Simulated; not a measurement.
Ga(H)(Cl)2(OH2) (Cl2GaH3O), SMILES O.[GaH]([Cl])[Cl] (of its parts, which are bonded in the computed structure), neutral, multiplicity 1.

Geometry optimised at B3LYP-D3(BJ)/def2-SVP. The structure was generated by enumeration; whether it is a known compound was not checked.

Two levels are set side by side: PBE/def2-SVPD and CAM-B3LYP/def2-SVPD. Energy differences of separate SCF runs at the same geometry; the states with an electron removed or added have multiplicity 2 and 2. Differences are taken from unrounded values.

```json
[
 {"quantity": "vertical ionisation energy (eV)", "CAM-B3LYP": "11.16"},
 {"quantity": "vertical singlet–triplet gap (eV)", "CAM-B3LYP": "6.75"}
]
```

**Question.** What does PBE give, and how far is it from CAM-B3LYP? (Estimate from the structure and the level; the computed values follow.)

**Answer.** 
```csv
quantity,PBE,PBE minus CAM-B3LYP
vertical ionisation energy (eV),10.39,-0.77
vertical singlet–triplet gap (eV),5.86,-0.89
```
